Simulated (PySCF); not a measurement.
GaH2F, SMILES [F][GaH2]. Heavy atoms are numbered as in [GaH2:1][F:4]. Hydrogens are named by the atom that carries them.

The structure is a stationary point at B3LYP-D3(BJ)/def2-TZVP.

All values below come from PBE/def2-TZVPD in PySCF.

Mulliken values depend strongly on the basis, most of all with diffuse functions as here. ESP charges are fitted to the potential on shells at 1.4 to 2.0 van der Waals radii. Atomic charges (e), one atom of each kind:

```json
[
 {"atom": "Ga1 (GaH2)", "IAO": "0.77", "meta-Löwdin": "0.61", "ESP fit": "(withheld)", "Mulliken": "0.50"},
 {"atom": "H on Ga1", "IAO": "-0.13", "meta-Löwdin": "-0.06", "ESP fit": "(withheld)", "Mulliken": "-0.10"},
 {"atom": "F4", "IAO": "-0.52", "meta-Löwdin": "-0.49", "ESP fit": "(withheld)", "Mulliken": "-0.31"}
]
```

What belongs in the gaps? (The exact figures need the calculation; the answer reports its results.)


- Ga1 (GaH2), ESP fit: 0.77
- H on Ga1, ESP fit: -0.18
- F4, ESP fit: -0.41
